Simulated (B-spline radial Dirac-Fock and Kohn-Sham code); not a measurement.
**Photoelectron lines of Cm⁺ at Cr Kα (5414.7 eV)**

System: curium as Cm⁺, 1s2 2s2 2p6 3s2 3p6 3d10 4s2 4p6 4d10 4f14 5s2 5p6 5d10 5f7 6s2 6p6 7s2.

Calculated with a radial finite-basis atomic code, using independent-particle photoionisation in a Dirac-Hartree-Slater potential with a Latter tail, all multipoles, thresholds from Dirac-Fock ΔSCF. The asymmetry parameter β is from the dipole term alone. Kinetic energies are from the vacuum level. Open shells are spread statistically over j, without multiplet splitting.

The last column is dσ/dΩ = σ/(4π) · [1 − (β/2) P₂(cos θ)] at θ = 0° from the beam of unpolarised light.

```csv
subshell,electrons,binding (eV),kinetic (eV),σ (kb),β,dσ/dΩ (kb/sr)
3p3/2,4,4864.3,550.4,53.9,0.91,2.34
3d3/2,4,4244.5,1170.2,82.2,0.85,3.75
3d5/2,6,4029.5,1385.2,110,1.05,4.17
4s,2,1709.1,3705.6,4.91,1.71,0.0557
4p1/2,2,1526.4,3888.3,6.38,1.65,0.0877
4p3/2,4,1230.9,4183.8,15.0,1.64,0.215
4d3/2,4,941.8,4472.9,15.1,1.39,0.366
4d5/2,6,888.3,4526.4,20.1,1.36,0.509
4f5/2,6,505.8,4908.9,6.27,1.03,0.241
4f7/2,8,491.8,4922.9,7.66,1.00,0.306
5s,2,407.0,5007.7,1.44,1.74,0.0148
5p1/2,2,331.8,5082.9,1.72,1.72,0.0194
5p3/2,4,259.5,5155.2,3.75,1.70,0.0445
5d3/2,4,146.8,5267.9,3.03,1.45,0.0668
5d5/2,6,135.9,5278.8,3.98,1.39,0.0972
5f5/2,3,19.18,5395.5,0.355,1.03,0.0137
5f7/2,4,17.79,5396.9,0.424,0.99,0.0170
6s,2,72.60,5342.1,0.305,1.75,0.00308
6p1/2,2,47.94,5366.8,0.313,1.73,0.00338
6p3/2,4,35.44,5379.3,0.609,1.71,0.00693
7s,2,11.91,5402.8,0.0375,1.75,0.000376
```

Branching ratios of the spin-orbit partners (statistical value in brackets): 3d 1.34 (1.50), 4p 2.35 (2.00), 4d 1.33 (1.50), 4f 1.22 (1.33), 5p 2.18 (2.00), 5d 1.32 (1.50), 5f 1.19 (1.33), 6p 1.95 (2.00).
